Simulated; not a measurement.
Question: Species: Pu. Configuration: [Rn] 5f6 7s2. All-electron calculation, scalar-relativistic Kohn-Sham, PBEsol, spin-polarised, spherical densities, finite nucleus; open shells are filled with parallel spins first (spin-orbit coupling, left out, can overturn this in heavy ions); Fermi nuclear charge, rms radius 5.8948 fm. Program: a radial shooting solver on a logarithmic mesh with Libxc functionals. Some entries of the table are withheld. Estimate them.

orbital  occ.  eigenvalue (Ry)  r(max) (bohr)  <r> (bohr)
1s down     1        -8976.752       0.007820     0.01323
1s up       1        -8976.752       0.007820     0.01323
2s up       1        -1692.432        0.04674     0.05551
2s down     1        -1692.431        0.04674     0.05551
2p up       3        -1396.620        0.04016     0.05200
2p down     3        -1396.619        0.04016     0.05200
3s up       1        -430.1974         0.1325      0.1432
3s down     1        -430.1564         0.1325      0.1432
3p up       3        -348.4667         0.1357      0.1479
3p down     3        -348.4240         0.1357      0.1479
3d up       5        -279.5843         0.1110      0.1347
3d down     5        -279.5507         0.1110      0.1347
4s up       1        -110.8429         0.2946      0.3095
4s down     1        -110.8148         0.2946      0.3095
4p up       3        -84.14794         0.3158      0.3341
4p down     3        -84.12364         0.3158      0.3341
4d up       5        -58.00305         0.3186      0.3463
4d down     5        -57.97636         0.3186      0.3462
4f up       7        -30.58551         0.2754      0.3405
4f down     7        -30.54473         0.2755      0.3404
5s up       1        -24.75920         0.6088      0.6401
5s down     1        -24.62363         0.6080      0.6387
5p up       3        -16.42309         0.6776      0.7220
5p down     3        -16.24519         0.6763      0.7198
5d up       5         -7.84563         0.7639      0.8450
5d down     5         -7.62470         0.7614      0.8421
6s up       1         -3.67395          1.292       1.414
6s down     1         -3.44148          1.296       1.426
6p up       3         -1.70807          1.555       1.767
6p down     3         -1.52996          1.570       1.803
7s up       1         -0.29634            (1)       4.046
7s down     1         -0.26453            (2)       4.245
5f up       6         -0.21804         0.9942       1.409
6d up       0         -0.11952            (3)       3.472
7p up       0         -0.07224          5.037       6.222
6d down     0         -0.06530            (4)       4.123
7p down     0         -0.06450          5.268       6.567

Answer: 
(1) 7s up r(max) (bohr): 3.433
(2) 7s down r(max) (bohr): 3.597
(3) 6d up r(max) (bohr): 2.410
(4) 6d down r(max) (bohr): 2.652

Timing: the calculation behind this took 0.47 s of wall time on one thread (processor not recorded).
